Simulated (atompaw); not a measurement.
N (Z = 7): PAW (atompaw) pseudisation with PBE, scalar-relativistic reference atom.

atompaw 4.2.0.5 input, output lines left out:

```
N 7
GGA-PBE scalarrelativistic loggrid 1500 logderivrange -3 5 201
2 2 0 0 0 0
2 1 3
0 0 0
c
v
v
2
1.45 1.15 1.35 1.00
y
1.75
n
y
0.45
n
y
0.4
y
0.85
n
custom polynom2 7 10 vanderbiltortho sinc
3 0.5 ultrasoft
1.20
1.45
1.45
1.45
1.35
1.35
```

Q: Does the generator finish with these settings?

A: Yes, a potential is produced.

Q: Estimate the cutoffs (Ry, on a coarse ladder) from which the occupation-weighted sum of valence levels, in a spherical-Bessel basis at the reference potential, stays within 10 and 1 mRy of its value at 400 Ry.

A: 21 Ry and 40 Ry.

Q: What does a ghost test show?

A: No extra level below or beside the all-electron valence levels (s, p, d, f tested).

Q: Is the overlap operator S = 1 + Σ q|β⟩⟨β| positive definite (Bessel basis up to 400 Ry)?

A: Yes: its lowest eigenvalue is 0.59 (s channel).

Q: Which valence shell sets the plane-wave cutoff?

A: 2p: its level needs 25 Ry to come within 1 mRy, against 15 Ry for 2s.

The atompaw run behind this took 2.6 s of wall time on one thread (processor not recorded).
